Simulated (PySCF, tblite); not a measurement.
Isomers of C6H10ClNSi, one GFN2-xTB conformer each. Single-point energies are computed at PBE0/pcSseg-1 (PySCF, gas phase, no added dispersion term), electronic only.

```csv
SMILES,GFN2-xTB relative energy (kJ/mol)
C=N[C@]1(C)C=C(Cl)C[SiH2]1,84.9
C=C[SiH2][C@H](CCl)CC#N,176.8
C=N[C@@H]1C=CCC[Si@@H]1Cl,0.0
C[SiH2]C/C(Cl)=C/CC#N,119.9
```

Conformers: `[CH2:1]=[N:2][C@:3]1([CH3:4])[CH:5]=[C:6]([Cl:7])[CH2:8][SiH2:9]1` with C1–N2–C3–C4 142°, N2–C3–C5–C6 -108°, C5–C6–C8–Si9 -5°, C6–C8–Si9–C3 8°, N2–C3–Si9–C8 113°; `[CH2:1]=[CH:2][SiH2:3][C@H:4]([CH2:5][Cl:6])[CH2:7][C:8]#[N:9]` with C1–C2–Si3–C4 -129°, C2–Si3–C4–C5 -43°, Si3–C4–C5–Cl6 -51°, Si3–C4–C7–C8 -172°; `[CH2:1]=[N:2][C@@H:3]1[CH:4]=[CH:5][CH2:6][CH2:7][Si@@H:8]1[Cl:9]` with C1–N2–C3–C4 -139°, N2–C3–C4–C5 -172°, C4–C5–C6–C7 58°, C5–C6–C7–Si8 -53°, C6–C7–Si8–Cl9 126°; `[CH3:1][SiH2:2][CH2:3]/[C:4]([Cl:5])=[CH:6]/[CH2:7][C:8]#[N:9]` with C1–Si2–C3–C4 -176°, Si2–C3–C4–Cl5 -71°, C4–C6–C7–C8 -106°.

Task: What does PBE0/pcSseg-1 give for the same structures?

Result: 
| SMILES | PBE0/pcSseg-1 E (Eh) | PBE0/pcSseg-1 (kJ/mol) | GFN2-xTB (kJ/mol) | point group |
| --- | --- | --- | --- | --- |
| C=N[C@@H]1C=CCC[Si@@H]1Cl | -1038.42523 | 0.0 | 0.0 | C1 |
| C[SiH2]C/C(Cl)=C/CC#N | -1038.38883 | 95.6 | 119.9 | C1 |
| C=C[SiH2][C@H](CCl)CC#N | -1038.37450 | 133.2 | 176.8 | C1 |
| C=N[C@]1(C)C=C(Cl)C[SiH2]1 | -1038.37260 | 138.2 | 84.9 | C1 |

Both levels put the same isomer lowest; measured from each level's own lowest isomer, the values differ by up to 53.3 kJ/mol (C=N[C@]1(C)C=C(Cl)C[SiH2]1: 84.9 against 138.2). Neighbours about 10 kJ/mol apart or less (C=C[SiH2][C@H](CCl)CC#N and C=N[C@]1(C)C=C(Cl)C[SiH2]1) can change places with a better method, another conformer or zero-point energy.

Task: Which frontier levels, dipoles and rotational constants go with these structures?

Result: 
```tsv
SMILES	HOMO (eV, PBE0/pcSseg-1)	LUMO (eV)	dipole (D)	A, B, C (MHz)
C=N[C@@H]1C=CCC[Si@@H]1Cl	-6.92	-0.38	2.72	1330, 1148, 750.2
C[SiH2]C/C(Cl)=C/CC#N	-7.42	-0.47	4.75	2533, 484.7, 440.8
C=C[SiH2][C@H](CCl)CC#N	-8.28	-0.76	3.85	1748, 674.2, 550.5
C=N[C@]1(C)C=C(Cl)C[SiH2]1	-7.09	-0.34	0.85	1770, 817.3, 729.2
```

Task: What happens when harmonic zero-point energies from GFN2-xTB frequencies are added?

Result: 
```
                    SMILES  ZPE (kJ/mol)  electronic (kJ/mol)  with ZPE (kJ/mol)
 C=N[C@@H]1C=CCC[Si@@H]1Cl         380.1                  0.0                0.0
     C[SiH2]C/C(Cl)=C/CC#N         365.1                 95.6               80.5
   C=C[SiH2][C@H](CCl)CC#N         367.4                133.2              120.4
C=N[C@]1(C)C=C(Cl)C[SiH2]1         369.1                138.2              127.2
```

The zero-point energies span 15.0 kJ/mol. The order is unchanged.

Wall time of the runs with 19 atoms in the input: PBE0/pcSseg-1 NMR shielding in PySCF (4 runs), 24 s to 2.3 min each. They ran on one thread of various AMD EPYC, Arm Neoverse and Intel Xeon processors. Each time covers all that its run computed. The hosts were shared with other jobs.
